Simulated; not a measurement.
A nudged elastic band was laid between two geometries of BrH3InN (6 atoms, charge 0, multiplicity 1).

Theory: RKS PBE-D4/def2-SVP.

```yaml
movable_images: 7
climbing_image: yes
spring: 5.0 eV/Å²
optimiser: quadratic models (default)
start_path: through a guess of the saddle point
force_threshold: 0.05 eV/Å
iteration_limit: 60
end_points: relaxed
```

Initial state:

```xyz
6
Properties=species:S:1:pos:R:3
N 0.046 -0.654 -1.029
In 0.165 0.663 0.521
Br -0.089 -0.559 2.711
H -0.434 -1.538 -0.830
H -0.247 -0.302 -1.946
H 0.601 2.325 0.528
```

Final state:

```xyz
6
Properties=species:S:1:pos:R:3
N -0.370 -0.551 -1.020
In 0.202 0.655 0.520
Br -0.040 -0.571 2.709
H -0.350 -1.559 -0.832
H 0.011 -0.367 -1.954
H 0.588 2.329 0.531
```

**Question.** Which bonds break or form, and what moves?

**Answer.** No bond is made or broken. The height of N1 over the plane of its neighbours goes from 0.29 to -0.29 Å. The two ends are copies of one structure, up to a mirror image or an exchange of like atoms.

**Question.** Give the energies along the band, and the barrier.

**Answer.** The run converged. The highest image is number 5 of 0 to 8, 0.015 eV above the ends, which have the same energy within 2 meV. A vibrational analysis at the climbing image gives one clearly imaginary mode, 234i cm⁻¹: a first-order saddle point.

```tsv
image	path coordinate (Å)	energy (eV)	height of N1 over the plane of its neighbours (Å)
0	0.00	0.000	0.29
1	0.05	0.001	0.25
2	0.11	0.005	0.19
3	0.16	0.009	0.13
4	0.21	0.013	0.07
5	0.27	0.015	0.01
6	0.36	0.012	-0.10
7	0.46	0.004	-0.20
8	0.55	0.000	-0.29
```

**Question.** What is the geometry of the highest image?

**Answer.** 
```xyz
6
Properties=species:S:1:pos:R:3
N -0.170 -0.583 -0.996
In 0.191 0.666 0.544
Br 0.021 -0.597 2.714
H -0.396 -1.569 -0.855
H -0.176 -0.318 -1.983
H 0.571 2.337 0.529
```

**Question.** What are the harmonic wavenumbers there?

**Answer.** 234i, 106, 240, 325, 423, 428, 611, 672, 1440, 1799, 3498, 3617 cm⁻¹.

The run took 5.4 min on 1 thread of Arm Neoverse V1, on a shared host, peak memory 0.13 GiB.
